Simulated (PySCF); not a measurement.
Isomers of C4H13PSi2, one conformer each. Method: core-valence-separated Tamm–Dancoff BHandHLYP/aug-pcX-1 (pcseg-1 on H, def2-SVPD on Si, def2-SVPD on P) in PySCF, non-relativistic, gas phase, PBE0-D3(BJ)/def2-SVP geometry. Absolute energies from this functional tend to lie a few eV below measured edges; no shift was applied.

P. `C[Si@@H]1CCC[Si@@H]1P`
Q. `C=C(C)[SiH2]P[SiH2]C`
R. `[SiH3]P[SiH2]C1CCC1`

Main lines, eV (oscillator strength):
1. C K: 282.4 (0.057), 282.5 (0.062), 285.6 (0.008), 285.9 (0.030), 285.9 (0.010)
2. C K: 285.1 (0.010), 285.1 (0.010), 285.6 (0.011), 285.7 (0.032), 285.7 (0.017)
3. C K: 285.5 (0.017), 285.6 (0.011), 285.7 (0.009), 285.8 (0.010), 285.8 (0.011)
Listed: the first five lines at most of each edge with a tenth or more of its strongest line's intensity; roots within 0.03 eV on the same or equivalent atoms are summed. Only the lowest roots were sought, and the top ones are left out.

Task: Which spectrum belongs to which isomer?

Result: 1 = Q, 2 = P, 3 = R.
- P: first C line listed at 285.1 eV, hole on the sp3 carbon bound to silicon.
- Q: first C line listed at 282.4 eV, hole on the terminal =CH2 carbon (1s→π*).
- R: first C line listed at 285.5 eV, hole on the sp3 carbon bound to silicon.

Task: What are the ground-state energies of the isomers at BHandHLYP/aug-pcX-1 (pcseg-1 on H, def2-SVPD on Si, def2-SVPD on P), relative to the lowest?

Result: P 0.0, Q 49.3, R 117.1 kJ/mol (electronic energies on these geometries, no dispersion or zero-point terms).

Timing: 3 timed runs behind this (inputs of 20 atoms) took 86 to 96 s of wall time each, on one thread of Intel Xeon at 2.5 GHz. The hosts were shared, so the times are rough.
